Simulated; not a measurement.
Values are calculated unless marked as measured or tabulated.
Rb2+, configuration [Ar] 3d10 4s2 4p5. Level of theory: scalar-relativistic Kohn-Sham, PW91, spin-polarised, spherical densities, finite nucleus; open shells are filled with parallel spins first (spin-orbit coupling, left out, can overturn this in heavy ions); Fermi nuclear charge, rms radius 4.2036 fm (a radial shooting solver on a logarithmic mesh with Libxc functionals).

Normalised radial functions P(r) = r R(r), r in bohr:

```
   r/bohr * 3d down, o 4s down, + 4p down (the largest magnitude, 1.37, reaches the edge; | marks zero, & curves that meet)
 0.006587                             & o
 0.008785                             &  o
  0.01172                             &  o
   0.0155                             *+  o
  0.02068                             *+  o
  0.02758                             * +o
  0.03678                             |*o+
  0.04906                             o*  +
  0.06491                           o | *  +
  0.08658                        o    |   *+
   0.1155                       o     |    +  *
    0.154                        o    |  +         *
   0.2054                            +o                 *
   0.2718                       +     |     o                 *
   0.3625                     +       |         o                *
   0.4835                       +     |      o                  *
   0.6449                           o +                    *
   0.8601                 o           |        +   *
    1.147          o                  |      *        +
    1.518            o                |  *             +
    2.024                  o          |*           +
      2.7                        o    *      +
    3.601                            o*  +
    4.803                             &+
    6.355                             &
    8.476                             &
    11.31                             &
```

3d down: eigenvalue -123.97 eV, 0 radial nodes, <r> = 0.524 bohr, 90 % of the charge inside 0.854 bohr. 4s down: eigenvalue -49.935 eV, 3 radial nodes at r = 0.0514, 0.209, 0.617 bohr, <r> = 1.42 bohr, 90 % of the charge inside 2.09 bohr. 4p down: eigenvalue -33.298 eV, 2 radial nodes at r = 0.187, 0.639 bohr, <r> = 1.64 bohr, 90 % of the charge inside 2.45 bohr.

Run time: the run behind this needed 0.23 s of wall time on one thread (processor not recorded).
